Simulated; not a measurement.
Reactions of C$_{2}$H$_{5}$BF$_{2}$O, SMILES `CCOB(F)F`.

Program: an electronic-structure code. Geometries: PBE0-D4/def2-TZVP. ΔE: electronic, gas phase. CBS: MP2 limit from def2 TZ/QZ plus the TZ coupled-cluster correction, frozen cores. This one scheme is used for every species. DFT in def2-TZVPP. Each species was taken in one conformer, which may not be the lowest.

| reaction | CCSD(T)/CBS(def2) (kcal/mol) |
| --- | --- |
| `CCOB(F)F` + NH₃ → `NB(F)F` + ethanol | ? |
| `CCOB(F)F` + H₂S → `FB(F)S` + ethanol | 18.0 |
| `CCOB(F)F` + `NC(=O)[SiH2]Cl` → `CNC(=O)[SiH2]Cl` + `COB(F)F` | 7.8 |
| `CCOB(F)F` + `CCl` → `CCCCl` + `OB(F)F` | -12.2 |
| `CCOB(F)F` + silanol → `FB(F)O[SiH3]` + ethanol | 0.7 |
| `CCOB(F)F` + `BN[SiH3]` → `CCBN[SiH3]` + `OB(F)F` | ? |
| `CCOB(F)F` + `CS[SiH](O)F` → `CO[SiH](F)SC` + `COB(F)F` | 16.7 |

Task: Fill in the missing values. (Estimate.)

Result: The calculation gave: `CCOB(F)F` + NH₃ → `NB(F)F` + ethanol: +5.5 kcal/mol; `CCOB(F)F` + `BN[SiH3]` → `CCBN[SiH3]` + `OB(F)F`: -18.1 kcal/mol.

Largest T1 diagnostic: 0.015, for `NC(=O)[SiH2]Cl`.

Wall times of runs on species here: PBE0-D4/def2-TZVP vibrational analysis (13 runs), 2.9 s to 4.2 min each. They ran on 2 to 4 threads of various AMD EPYC, Arm Neoverse and Intel Xeon processors (where recorded). Some shared hosts; development build.
